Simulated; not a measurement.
The technetium ion Tc+, configuration [Kr] 4d5 6s1 (not the ground configuration).

All-electron calculation, Dirac Kohn-Sham, PBE, spin-unpolarised, spherical densities, finite nucleus; open shells are shared between the two j in proportion to 2j + 1; Fermi nuclear charge, rms radius 4.4112 fm. Program: a radial shooting solver on a logarithmic mesh with Libxc functionals.

Energy parts (eV):
part                       energy
total                 -116616.929
kinetic                121132.959
electron-nucleus      -281323.421
Hartree                 47061.289
exchange-correlation    -3487.757

Orbitals (lengths in bohr, moments of r in powers of bohr; <r^-3> diverges for s and p1/2; r(90%) holds 90 % of the orbital's charge):
orbital  occ.  eigenvalue (eV)  <r^-3>  r(90%)      <r^4>   <1/r>  small-component weight
1s1/2       2        -20869.27       -  0.0614  6.520e-06   44.71                2.46e-02
2s1/2       2        -2986.730       -   0.231   0.001196   10.20                5.07e-03
2p1/2       2        -2755.046       -   0.208  0.0007910   10.18                5.08e-03
2p3/2       4        -2636.789    2594   0.214  0.0008905   9.668                4.91e-03
3s1/2       2        -529.8685       -   0.613    0.06033   3.507                1.37e-03
3p1/2       2        -440.8225       -   0.618    0.06188   3.408                1.31e-03
3p3/2       4        -421.0484   439.8   0.633    0.06824   3.284                1.27e-03
3d3/2       4        -263.5411   64.95   0.633    0.06894   3.102                1.15e-03
3d5/2       6        -259.7403   61.77   0.638    0.07115   3.070                1.14e-03
4s1/2       2         -84.9691       -    1.54      2.430   1.296                3.19e-04
4p1/2       2         -58.9850       -    1.70      3.639   1.176                2.70e-04
4p3/2       4         -56.0411   65.55    1.75      4.034   1.140                2.59e-04
4d3/2       2         -18.1358   5.384    2.55      18.75  0.8245                1.45e-04
4d5/2       3         -17.8300   5.080    2.58      19.53  0.8157                1.43e-04
6s1/2       1          -4.9830       -    9.38       3420  0.1896                1.20e-05

The highest occupied level is 6s1/2 at -4.983 eV. Summed over all electrons, <r^2> = 81.49 bohr^2, which gives a Langevin (diamagnetic) susceptibility term of -64.5 x 10^-6 cm^3/mol.

Run on one thread of a shared host, so times are rough (Arm Neoverse V2): 0.11 s of CPU time, 0.11 s wall, 15 iterations on 2360 mesh points.
